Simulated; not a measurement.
Born–Oppenheimer molecular dynamics of C2H7BO2Si (13 atoms, charge 0, multiplicity 1). It goes on from the last frame of an earlier run, with new velocities.

The calculation used an electronic-structure code, UKS PBE0-D4/STO-3G.

```json
{"ensemble": "NVE (velocity Verlet)", "time step": "0.5 fs", "steps asked": "178", "starting velocities drawn for": "2000 K", "seed": "523178"}
```

Frames 2.5 fs apart, positions in Å, forces in eV/Å.

Velocities at 35.0 fs (Å/ps):

```
O 3.32 -1.05 10.88
C 7.17 -2.59 -6.27
B -10.00 -6.74 -5.81
C -8.33 1.20 6.24
O 0.11 5.90 -7.79
Si 0.45 -3.04 2.55
H -1.46 34.68 25.48
H -0.98 -55.78 -27.59
H -10.43 50.47 -63.31
H 62.01 37.01 -56.50
H 26.61 17.94 76.26
H -17.48 -18.13 7.18
H -4.04 30.61 -18.95
```

```xyz
13
Properties=species:S:1:pos:R:3:forces:R:3 time_fs=35.0 energy_less_start_eV=0.861 T=1398
O 1.641 -0.525 -1.688 -5.75 0.38 4.09
C 0.659 -1.190 -0.293 4.21 -2.40 -2.09
B 1.530 0.012 -0.074 -1.43 -0.39 -2.28
C -0.041 0.035 -0.129 -2.96 1.46 2.34
O -0.746 0.527 -1.336 0.34 0.50 0.23
Si -1.298 0.281 1.399 2.34 -1.85 0.11
H 0.570 -0.147 -1.989 2.92 0.31 0.26
H 0.726 -2.288 -0.215 -0.74 0.34 -0.40
H 2.219 0.505 0.640 1.84 0.68 0.71
H -0.879 1.504 -0.988 0.31 -0.89 -1.38
H -2.189 -0.845 1.654 0.04 0.33 -0.55
H -1.886 1.436 0.948 -1.55 1.66 -0.57
H -0.787 0.606 2.724 0.42 -0.13 -0.47
13
Properties=species:S:1:pos:R:3:forces:R:3 time_fs=37.5 energy_less_start_eV=0.172 T=1881
O 1.638 -0.527 -1.654 -5.31 0.47 3.71
C 0.687 -1.205 -0.314 2.32 -4.22 -1.91
B 1.503 -0.005 -0.094 1.14 1.92 -0.14
C -0.069 0.041 -0.108 -2.24 0.25 0.93
O -0.745 0.543 -1.355 1.31 0.06 0.02
Si -1.295 0.273 1.405 1.54 0.38 -0.75
H 0.645 -0.054 -1.923 1.48 0.00 -0.50
H 0.701 -2.382 -0.295 -0.53 2.74 -0.26
H 2.245 0.648 0.502 0.65 -0.39 -0.01
H -0.716 1.566 -1.164 0.11 -0.98 -0.51
H -2.128 -0.800 1.827 -0.53 -0.63 -0.61
H -1.974 1.434 0.950 -0.85 0.26 -0.18
H -0.779 0.681 2.670 0.92 0.14 0.22
13
Properties=species:S:1:pos:R:3:forces:R:3 time_fs=40.0 energy_less_start_eV=-0.134 T=2095
O 1.616 -0.527 -1.605 -2.46 -0.81 2.93
C 0.726 -1.239 -0.344 0.13 -0.13 -1.61
B 1.482 -0.011 -0.115 2.99 4.00 2.25
C -0.108 0.048 -0.084 -0.30 -0.72 -1.17
O -0.738 0.559 -1.374 1.59 -0.70 0.00
Si -1.288 0.264 1.410 -0.40 2.16 -0.65
H 0.799 0.042 -1.889 -1.55 0.37 -1.41
H 0.646 -2.334 -0.391 -0.14 0.13 -0.11
H 2.309 0.766 0.366 -0.92 -1.86 -0.50
H -0.546 1.572 -1.370 -0.05 -0.50 0.48
H -2.095 -0.788 1.963 -0.24 -0.54 -0.74
H -2.110 1.447 0.942 0.50 -1.52 0.46
H -0.719 0.763 2.624 0.85 0.14 0.07
13
Properties=species:S:1:pos:R:3:forces:R:3 time_fs=42.5 energy_less_start_eV=0.127 T=1913
O 1.584 -0.530 -1.546 -1.69 -0.34 0.28
C 0.766 -1.273 -0.382 -0.93 4.60 -0.52
B 1.475 0.004 -0.124 1.57 2.92 2.72
C -0.148 0.052 -0.064 1.96 -1.12 -2.79
O -0.726 0.572 -1.393 1.48 -0.55 0.06
Si -1.282 0.260 1.414 -1.29 2.12 0.76
H 0.879 0.151 -1.930 -1.54 -0.99 -0.65
H 0.579 -2.287 -0.496 -0.29 -2.87 -0.30
H 2.328 0.783 0.208 -0.51 -1.30 0.40
H -0.380 1.544 -1.549 -0.31 -0.67 1.14
H -2.073 -0.805 2.054 0.43 0.06 -0.97
H -2.221 1.378 0.958 0.95 -1.56 0.52
H -0.612 0.851 2.579 0.17 -0.29 -0.65
13
Properties=species:S:1:pos:R:3:forces:R:3 time_fs=45.0 energy_less_start_eV=0.527 T=1632
O 1.546 -0.534 -1.486 -1.25 1.25 -3.48
C 0.800 -1.288 -0.423 -3.12 1.01 0.52
B 1.477 0.034 -0.118 -1.50 0.24 2.14
C -0.178 0.050 -0.059 3.50 -1.17 -3.56
O -0.709 0.583 -1.411 1.17 -0.63 0.16
Si -1.279 0.261 1.419 -0.32 0.93 1.55
H 0.870 0.199 -2.006 -0.54 -2.74 0.88
H 0.502 -2.366 -0.614 0.78 1.18 0.37
H 2.326 0.730 0.076 1.50 0.78 1.57
H -0.232 1.479 -1.661 -0.53 -0.30 1.41
H -2.028 -0.822 2.090 0.68 0.13 -0.80
H -2.281 1.223 1.002 0.09 -0.11 0.02
H -0.494 0.922 2.499 -0.47 -0.56 -0.79
13
Properties=species:S:1:pos:R:3:forces:R:3 time_fs=47.5 energy_less_start_eV=0.839 T=1413
O 1.504 -0.533 -1.440 0.65 1.39 -6.01
C 0.820 -1.297 -0.461 -4.54 -0.63 2.32
B 1.472 0.067 -0.100 -1.66 -0.22 1.93
C -0.192 0.042 -0.070 3.80 -1.04 -3.25
O -0.687 0.592 -1.429 0.52 -1.32 0.50
Si -1.276 0.263 1.427 1.37 -0.20 0.74
H 0.824 0.095 -2.036 -0.61 -2.00 1.05
H 0.469 -2.394 -0.711 1.28 2.31 0.82
H 2.398 0.711 0.031 0.81 0.49 1.54
H -0.113 1.400 -1.691 -0.28 0.66 1.13
H -1.945 -0.835 2.079 0.47 -0.49 -0.16
H -2.339 1.062 1.048 -1.21 1.35 -0.50
H -0.403 0.964 2.375 -0.60 -0.30 -0.11
13
Properties=species:S:1:pos:R:3:forces:R:3 time_fs=50.0 energy_less_start_eV=0.734 T=1485
O 1.464 -0.528 -1.414 3.14 0.52 -6.26
C 0.818 -1.308 -0.486 -3.58 2.04 4.96
B 1.458 0.099 -0.072 0.02 -0.09 1.21
C -0.187 0.029 -0.098 2.77 -0.97 -1.75
O -0.663 0.596 -1.446 0.60 -1.30 0.47
Si -1.270 0.265 1.437 0.41 0.08 -1.46
H 0.736 -0.118 -2.012 -1.51 0.62 -0.26
H 0.504 -2.305 -0.764 0.26 -0.88 0.32
H 2.511 0.717 0.075 -1.65 -0.88 0.94
H -0.012 1.355 -1.655 -0.41 0.73 0.72
H -1.834 -0.876 2.059 0.30 -0.91 0.38
H -2.455 0.970 1.069 -0.10 0.74 -0.09
H -0.344 0.988 2.246 -0.25 0.29 0.83
13
Properties=species:S:1:pos:R:3:forces:R:3 time_fs=52.5 energy_less_start_eV=0.944 T=1339
O 1.435 -0.520 -1.413 2.60 0.38 -6.82
C 0.798 -1.308 -0.488 -1.97 4.10 6.39
B 1.443 0.129 -0.037 0.08 -1.46 -0.18
C -0.168 0.012 -0.134 0.89 -0.94 0.64
O -0.636 0.595 -1.460 1.19 -0.66 0.10
Si -1.264 0.267 1.444 -1.02 -0.26 -2.53
H 0.572 -0.301 -1.993 0.05 2.23 0.05
H 0.555 -2.268 -0.798 -0.46 -2.95 -0.03
H 2.535 0.677 0.177 -2.05 -0.81 0.50
H 0.061 1.349 -1.576 -1.06 0.12 0.18
H -1.702 -0.965 2.058 0.47 -0.06 0.19
H -2.576 0.921 1.084 1.55 -0.16 0.44
H -0.303 1.028 2.163 -0.28 0.46 1.07
13
Properties=species:S:1:pos:R:3:forces:R:3 time_fs=55.0 energy_less_start_eV=0.819 T=1427
O 1.415 -0.512 -1.437 1.15 -0.15 -5.54
C 0.767 -1.290 -0.459 -1.20 0.18 3.59
B 1.429 0.151 -0.003 -1.49 -3.52 -1.92
C -0.145 -0.011 -0.167 -1.19 -0.49 3.06
O -0.606 0.592 -1.474 0.53 -0.77 -0.12
Si -1.259 0.269 1.445 -0.12 -1.08 -2.13
H 0.411 -0.354 -1.972 1.95 2.91 0.54
H 0.587 -2.367 -0.822 0.18 1.48 1.51
H 2.448 0.595 0.311 -0.12 0.34 0.64
H 0.076 1.355 -1.487 -0.81 0.29 -0.47
H -1.543 -1.055 2.067 0.41 1.08 -0.19
H -2.612 0.867 1.123 1.59 -0.26 0.44
H -0.281 1.092 2.140 -0.88 -0.02 0.60
13
Properties=species:S:1:pos:R:3:forces:R:3 time_fs=57.5 energy_less_start_eV=0.377 T=1738
O 1.400 -0.503 -1.481 1.04 -0.54 -1.79
C 0.731 -1.270 -0.412 0.60 -0.63 0.11
B 1.406 0.154 0.020 -1.66 -4.36 -3.19
C -0.128 -0.035 -0.185 -3.07 0.67 4.53
O -0.573 0.585 -1.489 -0.74 -0.76 -0.11
Si -1.255 0.268 1.442 2.42 -1.68 -1.48
H 0.358 -0.241 -1.924 2.12 1.96 -0.01
H 0.625 -2.398 -0.764 -0.08 2.53 1.79
H 2.352 0.531 0.485 0.98 0.88 0.82
H 0.043 1.381 -1.423 -0.32 0.77 -0.61
H -1.362 -1.086 2.067 -0.02 1.28 -0.20
H -2.562 0.801 1.187 -0.14 0.28 0.01
H -0.310 1.156 2.153 -1.13 -0.39 0.13
13
Properties=species:S:1:pos:R:3:forces:R:3 time_fs=60.0 energy_less_start_eV=-0.159 T=2112
O 1.390 -0.497 -1.532 1.98 -0.68 1.92
C 0.698 -1.252 -0.364 2.07 2.21 -2.03
B 1.376 0.134 0.026 1.76 -2.99 -1.65
C -0.126 -0.056 -0.180 -4.36 2.26 4.17
O -0.543 0.577 -1.504 -1.41 1.08 0.36
Si -1.245 0.264 1.436 3.94 -1.45 -1.41
H 0.427 -0.019 -1.878 1.32 -0.40 -0.84
H 0.656 -2.299 -0.605 -0.52 -0.96 0.68
H 2.295 0.511 0.697 -1.01 0.00 -0.85
H -0.015 1.446 -1.395 -0.91 0.20 -0.27
H -1.181 -1.046 2.057 -0.42 0.33 0.25
H -2.521 0.751 1.252 -1.82 0.60 -0.34
H -0.403 1.200 2.176 -0.63 -0.19 0.04
13
Properties=species:S:1:pos:R:3:forces:R:3 time_fs=62.5 energy_less_start_eV=0.097 T=1934
O 1.387 -0.493 -1.576 3.03 -1.09 3.94
C 0.675 -1.223 -0.326 2.40 2.35 -3.52
B 1.355 0.097 0.024 3.26 -1.23 0.31
C -0.145 -0.066 -0.156 -4.31 3.99 1.84
O -0.518 0.572 -1.518 -1.68 2.17 0.75
Si -1.228 0.257 1.426 1.54 -0.13 -1.59
H 0.570 0.186 -1.876 -0.35 -1.77 -0.50
H 0.660 -2.256 -0.402 -0.47 -2.77 0.09
H 2.188 0.494 0.861 -1.37 -0.41 -2.06
H -0.126 1.523 -1.381 -1.23 -0.46 0.13
H -1.024 -0.987 2.062 -0.54 -0.74 0.73
H -2.572 0.730 1.299 -0.43 -0.27 -0.29
H -0.531 1.233 2.203 0.15 0.35 0.17
```

Of the whole run (89 fs, mean temperature of the second half 1624 K): The conserved energy stayed within 0.62 meV per atom of its start (net change 0.33 meV per atom), so the integration is sound. A run of 0.089 ps of so small a system gives no equilibrium averages. Limits of this set-up: minimal basis.

Run time: 14 min on 1 thread of Arm Neoverse V2, on a shared host, peak memory 0.15 GiB.
